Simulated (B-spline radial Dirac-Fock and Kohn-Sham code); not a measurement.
Model: Dirac-Fock ΔSCF + Breit + QED. Program: a B-spline atomic structure program. Free atoms and ions in their tabulated ground configurations, energies from the vacuum level.

Question: Order these levels by binding energy, lowest first.
A. Rf³⁺ 1s
B. U⁺ 1s
C. Cm⁵⁺ 1s
D. Bk⁵⁺ 1s
E. Es⁴⁺ 1s
F. Bh⁶⁺ 1s

Answer: B (115606.3 eV), C (128301.5 eV), D (131623.1 eV), E (138448.5 eV), A (156835.3 eV), F (168917.8 eV).

Values without a named source are computed, but for edge energies of neutral atoms, which are taken from tables.
